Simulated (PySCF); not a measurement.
phosphine (H3P), singlet, geometry from GFN2-xTB.

Input for PySCF:
```python
from pyscf import gto, scf, dft

mol = gto.Mole()
mol.atom = '''
    P    -0.00172480    0.00404332    0.12796810
    H    -0.00586361    1.13365438   -0.67649381
    H     1.01556265   -0.58418525   -0.60844934
    H    -0.98382709   -0.61011888   -0.63457837
'''
mol.basis = 'pcseg-1'
mol.verbose = 4
mol.build()

mf = dft.RKS(mol)
mf.xc = 'blyp'
mf.kernel()
```

Question: What does this run give for the HOMO energy, Mulliken (on the basis functions themselves) charges in atom order, number of basis functions?

Answer: 
```json
{
 "HOMO energy": "-6.51 eV",
 "Mulliken (on the basis functions themselves) charges in atom order": "P1 0.01, H2 0.00, H3 0.00, H4 0.00",
 "number_of_basis_functions": "33"
}
```
